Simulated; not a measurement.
Au4+, configuration [Xe] 4f14 5d7. Calculated with a radial shooting solver on a logarithmic mesh with Libxc functionals: scalar-relativistic Kohn-Sham, r2SCAN, spin-polarised, spherical densities, finite nucleus; open shells are filled with parallel spins first (spin-orbit coupling, left out, can overturn this in heavy ions); meta-GGA in the generalised Kohn-Sham scheme; Fermi nuclear charge, rms radius 5.4371 fm.

X-ray form factor f0, the Fourier transform of the density (f0(0) = 75):

| sin(theta)/lambda (1/angstrom) | f0 (electrons) |
|---|---|
| 0.05 | 74.389 |
| 0.1 | 72.642 |
| 0.15 | 69.985 |
| 0.2 | 66.721 |
| 0.25 | 63.154 |
| 0.3 | 59.536 |
| 0.4 | 52.764 |
| 0.5 | 46.995 |
| 0.6 | 42.181 |
| 0.8 | 34.507 |
| 1 | 28.478 |
| 1.25 | 22.767 |
| 1.5 | 18.899 |
| 2 | 14.701 |

The calculation behind this took 0.34 s of wall time on one thread of Arm Neoverse N1. The host was shared, so the time is rough.
